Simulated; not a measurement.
Reactions of CH8AlClSi2 (`[SiH3][CH2][AlH][SiH2]Cl`).

Gas-phase electronic energies from the program, PBE0-D4/def2-TZVP geometries. CBS: MP2 limit from def2 TZ/QZ plus the TZ coupled-cluster correction, frozen cores. This one scheme is used for every species. Each species was taken in one conformer, which may not be the lowest. Close contacts that the SMILES don't draw, and that count in the energies: Cl···Al 2.50 Å in `[SiH3][CH2][AlH][SiH2]Cl`.

| reaction | CCSD/CBS(def2) (eV) |
| --- | --- |
| `[SiH3][CH2][AlH][SiH2]Cl` + HCl → `[SiH3][CH2][AlH][Cl]` + `[SiH3]Cl` | -1.86 |
| `[SiH3][CH2][AlH][SiH2]Cl` + `SC1CO1` → `[SiH3]SC1CO1` + `[CH3][AlH][SiH2]Cl` | -0.56 |
| `[SiH3][CH2][AlH][SiH2]Cl` + `C[O][Al]([OH])[F]` → `C[O][Al]([F])[O][SiH3]` + `[CH3][AlH][SiH2]Cl` | -1.10 |
| `[SiH3][CH2][AlH][SiH2]Cl` + `N[SiH2]CS[SiH3]` → `[SiH3][CH2][AlH][S][SiH3]` + `N[SiH2]C[SiH2]Cl` | -2.11 |
| `[SiH3][CH2][AlH][SiH2]Cl` + `CBS` → `[SiH3]CBS` + `[CH3][AlH][SiH2]Cl` | -0.04 |
| `[SiH3][CH2][AlH][SiH2]Cl` + `CN[SiH2]O` → `CN([SiH2]O)[SiH2]Cl` + `[AlH2][CH2][SiH3]` | -0.72 |
| `[SiH3][CH2][AlH][SiH2]Cl` + `[NH2][AlH][OH]` → `[AlH2][SiH2]Cl` + `[NH2][Al]([OH])[CH2][SiH3]` | -0.03 |

Task: Give the CCSD(T)/CBS values in the same order. (Estimate.)

Result: the program gave: -1.79, -0.52, -1.02, -2.06, 0.00, -0.68, 0.02 eV.

Largest T1 diagnostic: 0.013, for `[SiH3]CBS`.

Wall-clock times of runs on species here (2 to 14 atoms): PBE0-D4/def2-TZVP relaxation (20 runs), 0.65 s to 7.7 min each on 2 to 4 threads, plus one NVIDIA H100 GPU for 3 of the runs; PBE0-D4/def2-TZVP vibrational analysis (14 runs), 1.5 s to 5.8 min each on 2 to 4 threads. They ran on various AMD EPYC, Arm Neoverse and Intel Xeon processors (where recorded). Some hosts and some GPUs were shared, so the times are rough. The program was a development build.
